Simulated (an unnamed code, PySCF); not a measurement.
antimony atom (Sb), quartet (core potentials on Sb). Base run: CASSCF(3,5)/def2-SVP run with PySCF.

PySCF was given this input:
```python
from pyscf import gto, scf, mcscf
import numpy

mol = gto.Mole()
mol.atom = '''
    Sb    0.000000    0.000000    0.000000
'''
mol.basis = 'def2-svp'
mol.ecp = {'Sb': 'def2-svp'}
mol.charge = 0
mol.spin = 3
mol.verbose = 4
mol.build()

mf = scf.ROHF(mol)
mf.kernel()
mc = mcscf.CASSCF(mf, 5, 3)
mc.fix_spin_(ss=3.75)
mc.kernel()
occ = numpy.linalg.eigvalsh(mc.fcisolver.make_rdm1(mc.ci, mc.ncas, mc.nelecas))[::-1]
ss = mc.fcisolver.spin_square(mc.ci, mc.ncas, mc.nelecas)[0]
print('natural occupations', occ.round(4), ' <S^2>', round(ss, 4))
```

Programs used: unnamed code, PySCF; a row that names a program was run with it.

Each row names what was changed in the base input (with any setting that the change needs).

| change | ΔE vs base (kcal/mol) | natural occupations | <S^2> of the state |
|---|---|---|---|
| base | 0.000 | 1.00 1.00 1.00 0.00 0.00 | 3.75 |
| fix_spin_ = off | 0.000 | 1.00 1.00 1.00 0.00 0.00 | 3.75 |
| active space = 5 electrons, 6 orbitals | (withheld) | (withheld) | 3.75 |
| active space = 3 electrons, 4 orbitals | 0.000 | 1.00 1.00 1.00 0.00 | 3.75 |
| state_average = 2 states | 0.124 | - | - |
| orbitals = fixed (CASCI); correction = SC-NEVPT2 | -52.03 | 1.00 1.00 1.00 0.00 0.00 | 3.75 |
| code = unnamed; correction = SC-NEVPT2, all electrons | -51.99 | - | - |
| orbitals = fixed (CASCI) | 0.000 | 1.00 1.00 1.00 0.00 0.00 | 3.75 |
| correction = SC-NEVPT2 | -52.03 | 1.00 1.00 1.00 0.00 0.00 | 3.75 |
| active space = 9 electrons, 8 orbitals | (withheld) | (withheld) | 3.75 |
| code = unnamed | (withheld) | - | - |

Problem. What belongs in the gaps?

Solution. 
- active space = 5 electrons, 6 orbitals, ΔE vs base (kcal/mol): -6.80
- active space = 5 electrons, 6 orbitals, natural occupations: 1.99 1.00 1.00 1.00 0.01 0.00
- active space = 9 electrons, 8 orbitals, ΔE vs base (kcal/mol): -12.99
- active space = 9 electrons, 8 orbitals, natural occupations: 2.00 2.00 1.98 1.00 1.00 1.00 0.01 0.01
- code = unnamed, ΔE vs base (kcal/mol): -2.19

The base run stayed at the ROHF energy, with its two extra active orbitals empty, so it is not the lowest CASSCF(3,5) solution. The unnamed code reached a lower one from the same ROHF energy; the -2.19 kcal/mol is the gap between these two solutions, not a fixed offset between the programs. The (5,6) run is probably not at its lowest solution either: only one of its two extra orbitals shows any occupation, whereas both do in the (9,8) run, whose two added pairs stay at 2.00. The step from -6.80 to -12.99 kcal/mol should therefore not be read as the effect of correlating four more electrons.

Active orbitals are taken around the Fermi level unless the row says otherwise; CASSCF can end in different local minima, and two programs can end on different orbitals. State-averaged rows give the lowest state.

Open shells are given as the SCF converged; they aren't shown to be the lowest states, and a large step between rows can be another state.
